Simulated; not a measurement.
Input:

Input:
```yaml
crystal:
  periodic: [false, false, false]
  atoms:
    - {symbol: Cr, position_ang: [-0.84727500, -0.91984177, -0.89849985]}
    - {symbol: O, position_ang: [0.97398059, 0.34861101, 0.68625995]}
    - {symbol: C, position_ang: [-0.11179708, 0.54636016, 0.18014204]}
basis:
  gaussian:
    orbitals: def2-TZVP
hamiltonian:
  xc: b3lyp
  dispersion: d3bj
magnetization: {spin_polarized: true, initial_magnetization: 6}
relax: {f_tol: 0.002, max_steps: 150}
```

### Question
What final total energy does it print?

### Answer
-1157.82516 Eh (B3LYP-D3(BJ)/def2-TZVP). The basis has 107 functions.

The spin state was set by rule; other spins were not relaxed.
